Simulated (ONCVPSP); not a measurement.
# Building the ONCV potential for Bk (PBE, scalar-relativistic).

Bk, optimised norm-conserving Vanderbilt (ONCV), made with ONCVPSP 4.0.1 (PBE, scalar-relativistic). Core [Xe] 4f14 5d10 5f8, reference 6s2 6p6 6d1 (charge +2). Waves: 6s: rc 2.35 bohr, ncon 5, nbas 10, qcut 5.5 1/bohr, 1 projector; 6p: rc 1.90 bohr, ncon 4, nbas 8, qcut 4.5 1/bohr, 1 projector; 6d: rc 2.35 bohr, ncon 4, nbas 9, qcut 4.8 1/bohr, local. Local part: the d channel. Core correction: Teter function, fcfact 1.75, rcfact 1.05.

All-electron outer shells of the reference configuration (PBE, scalar-relativistic, ld1.x):

```
shell  level (eV)  outermost node (bohr)  outermost maximum (bohr)
   6p      -40.57                   0.80                      1.46
   5f      -21.62                   0.39                      0.89
   6d      -14.56                   0.96                      2.09
```

(1) Does the generator finish with these settings?

Results:

(1) No. ONCVPSP 4.0.1 stopped with "test_data: rc < rc(lloc) for l = 1. Not allowed.": the input breaks a rule of the program: no channel may have a smaller radius than the local channel.

The ONCVPSP run behind this lasted 0.01 s of wall time on one thread (processor not recorded).
